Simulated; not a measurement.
Geometry optimisation, RKS B3LYP/def2-SVP.

Input:

```yaml
crystal:
  periodic: [false, false, false]
  atoms:
    - { symbol: Ga, position_ang: [0.008895, 0.204946, 0.149373] }
    - { symbol: C, position_ang: [0.005459, 0.14483, 2.125134] }
    - { symbol: H, position_ang: [-0.960666, -0.225145, 2.502792] }
    - { symbol: H, position_ang: [0.844315, -0.46726, 2.492384] }
    - { symbol: H, position_ang: [0.146315, 1.163924, 2.518857] }
    - { symbol: Cl, position_ang: [1.850731, 0.197827, -0.978507] }
    - { symbol: Cl, position_ang: [-1.797708, 0.490991, -0.997557] }
    - { symbol: F, position_ang: [-0.272014, -2.552874, 0.973744] }
    - { symbol: H, position_ang: [-0.257627, -2.13154, 1.79828] }
basis:
  gaussian: { orbitals: def2-SVP }
hamiltonian:
  xc: b3lyp
relax:
  f_tol: 0.03
  max_steps: 50
```

Command:

```bash
$ dft run input.yaml --threads 4 --pin off --max-ram 5120MiB --backend cpu --events-out ev --progress --plain --runs-dir out
```

Problem. Where does it end, and by what steps?

Solution. The run converged. The force dipped under the threshold on the way, but the program's further checks kept it going. After 34 steps the energy has fallen by 0.394 eV; H9 moved furthest, 1.74 Å.

```tsv
step	energy less start (eV)	largest force component (eV/Å)	accepted
0	0.0000	0.253	yes
2	-0.1184	1.128	yes
4	-0.1521	0.119	yes
6	-0.1642	0.085	yes
8	-0.1651	0.010	yes
10	-0.1609	0.724	no
12	-0.1623	0.720	no
14	-0.1686	0.209	yes
16	-0.1778	0.162	yes
18	-0.1815	0.074	yes
20	-0.1895	0.161	yes
22	-0.2002	1.377	no
24	-0.2226	0.352	yes
26	-0.2729	0.399	yes
28	-0.3446	1.285	yes
30	-0.3619	0.486	no
32	-0.3889	0.294	yes
34	-0.3944	0.022	yes
```

```xyz
9
Properties=species:S:1:pos:R:3
Ga 0.117 -0.164 0.521
C 0.123 0.458 2.374
H -0.818 0.181 2.871
H 0.973 0.012 2.912
H 0.233 1.553 2.391
Cl 1.779 -0.012 -0.858
Cl -1.821 -0.504 -0.547
F -0.112 -2.389 0.722
H -0.906 -2.308 0.198
```

Whether the end is a true minimum wasn't checked by a vibrational analysis.

Time of the run: 56 s on 4 threads of Intel(R) Xeon(R) Platinum 8488C (Sapphire Rapids), with other jobs on the host, peak memory 0.32 GiB.
